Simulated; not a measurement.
`N[SiH](F)OCF` and `CBO[SiH](N)F` differ in one atom or group.

PBE0-D4/def2-TZVP geometries, multiplicity 1. Each molecule was computed in one conformer, which needn't be the lowest.

| property | `N[SiH](F)OCF` |
| --- | --- |
| HOMO energy (PBE0/def2-TZVPP) / eV | -8.20 |
| HOMO energy (ωB97M-V/def2-TZVPP) / eV | -10.63 |
| HOMO–LUMO gap (B3LYP/def2-TZVPP) / eV | 8.41 |
| size of the dipole moment (B3LYP/def2-TZVPP) / D | 2.47 |
| LUMO energy (PBE0/def2-TZVPP) / eV | 0.84 |
| HOMO–LUMO gap (PBE0/def2-TZVPP) / eV | 9.04 |

**Question.** What does the change do to each property? (An estimate is asked.)

**Answer.** The calculation gave: 
```
                                        property  `CBO[SiH](N)F`  shift
              HOMO energy (PBE0/def2-TZVPP) / eV           -8.14   0.06
           HOMO energy (ωB97M-V/def2-TZVPP) / eV          -10.57   0.06
           HOMO–LUMO gap (B3LYP/def2-TZVPP) / eV            7.58  -0.83
size of the dipole moment (B3LYP/def2-TZVPP) / D            1.81  -0.66
              LUMO energy (PBE0/def2-TZVPP) / eV           -0.05  -0.89
            HOMO–LUMO gap (PBE0/def2-TZVPP) / eV            8.09  -0.95
```

With PBE0 the HOMO rises by 0.06 eV and the LUMO falls by 0.89 eV, so the gap narrows by about 0.95 eV. PBE moves the HOMO by 0.04 eV and ωB97M-V by 0.06 eV. Dipoles are sizes alone; their direction can turn.

B3LYP here is the variant with VWN-RPA as its local correlation; programs differ in this.

Positive LUMOs are unbound, so they and the gaps depend on the basis.

Wall times of runs on species here (11 to 13 atoms): PBE0-D4/def2-TZVPP single point (2 runs), 2.2 to 3.3 s each on 2 to 4 threads, plus one NVIDIA H100 GPU for one of the runs; PBE0-D4/def2-TZVP relaxation (2 runs), 32 to 51 s each on 2 to 4 threads, plus one NVIDIA H100 GPU for one of the runs. They ran on AMD EPYC 7R13 or Arm Neoverse V2. The hosts and some GPUs were shared, so the times are rough. The program was a development build.
